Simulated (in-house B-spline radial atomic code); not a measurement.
A radial electron density 4πr²n(r) was computed for an atom or ion in its tabulated ground configuration with a B-spline radial code for spherical atoms; method: Dirac-Kohn-Sham B97-1, spherical fractional occupations. Columns: r (bohr), 4πr²n(r) (electrons per bohr), bar.

```
0.000355    3.262 #
0.000437    4.493 #
0.000537    6.138 ##
 0.00066    8.343 ##
0.000811    11.27 ###
0.000997    15.13 ####
 0.00123    20.25 ######
 0.00151    26.66 #######
 0.00185    34.62 ##########
 0.00228    44.69 ############
  0.0028    56.47 ################
 0.00344    69.96 ###################
 0.00423    84.64 #######################
  0.0052    99.35 ###########################
 0.00639    112.5 ###############################
 0.00785    122.2 ##################################
 0.00965    126.6 ###################################
  0.0119    125.1 ##################################
  0.0146    119.3 #################################
  0.0179    113.2 ###############################
   0.022    112.6 ###############################
  0.0271    122.1 ##################################
  0.0333    140.1 ######################################
  0.0409    156.9 ###########################################
  0.0503    160.3 ############################################
  0.0618    146.9 ########################################
   0.076    130.7 ####################################
  0.0934    131.6 ####################################
   0.115      148 #########################################
   0.141    151.1 #########################################
   0.173    124.5 ##################################
   0.213    93.72 ##########################
   0.262    92.66 #########################
   0.322    105.1 #############################
   0.396     93.8 ##########################
   0.486    61.69 #################
   0.598    37.62 ##########
   0.735     30.3 ########
   0.903    26.21 #######
    1.11     17.9 #####
    1.36    8.952 ##
    1.68    3.027 #
    2.06   0.7124 
    2.53   0.1012 
    3.11   0.0075 
    3.83 0.0002425
```

(1) Which atom or ion is it?
A. Rn7+
B. At7+
C. At6+
D. At8+

## Answers

(1) B. The area under the curve, ∫4πr²n dr = ∫r·4πr²n d(ln r) on this logarithmic grid, is 78 electrons, which only this option has. The configuration is [Xe] 4f14 5d10.

The run behind this took 4.1 s (wall time) on one thread (processor not recorded).
